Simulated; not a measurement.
CH₃FIIn, SMILES `F[CH2][InH][I]`. Total charge 0; spin multiplicity 1. In, I: def2 effective core potential.

```xyz
7

F     0.9456    1.5924   -1.0553
C    -0.1051    0.9827   -0.3902
In    0.4074   -1.0117    0.2882
I    -1.6962   -2.0902    1.5589
H    -0.9644    0.9277   -1.0644
H    -0.3832    1.5988    0.4695
H     1.7960   -1.9997    0.1931
```

(1) List the harmonic frequencies (cm⁻¹, unscaled) at PBE0-D4/def2-TZVP. (Best estimate.)

(2) Is this a minimum?

(3) Give the ideal-gas thermochemistry at 298.15 K and 1 bar (rigid rotor, harmonic oscillator; point group Cs, symmetry number 1).

(4) And at 400, 500, 600, 800 and 1000 K?

(5) Rotational constants (cm⁻¹)?

## Answers

(1) Computed: 47, 54, 187, 232, 351, 439, 544, 678, 1055, 1241, 1254, 1459, 1861, 3052, 3114.

(2) Yes, all 15 modes are real.

(3) Zero-point energy 93.1 kJ/mol; H(298) − E = 112.9 kJ/mol; entropy 371.6 J/(mol·K), of which translation 178.9, rotation 122.5, vibration 70.1; G(298) − E = 2.2 kJ/mol. Modes under 100 cm⁻¹ are hindered rotations or soft bends, so the harmonic entropy is rough.

(4) 
```csv
T (K),H − E (kJ/mol),S (J/mol/K),G − E (kJ/mol)
400,122.6,399.3,-37.1
500,132.9,422.4,-78.3
600,144.1,442.7,-121.5
800,168.1,477.1,-213.6
1000,193.9,505.9,-312.0
```

(5) 0.1971, 0.02247, 0.02025.

Wall-clock times of runs on this molecule (7 atoms): PBE0-D4/def2-TZVP relaxation, 98 s; PBE0-D4/def2-TZVP vibrational analysis, 2.6 min. They ran on 2 threads of Arm Neoverse V2. The hosts were shared, so the times are rough. The program was a development build.
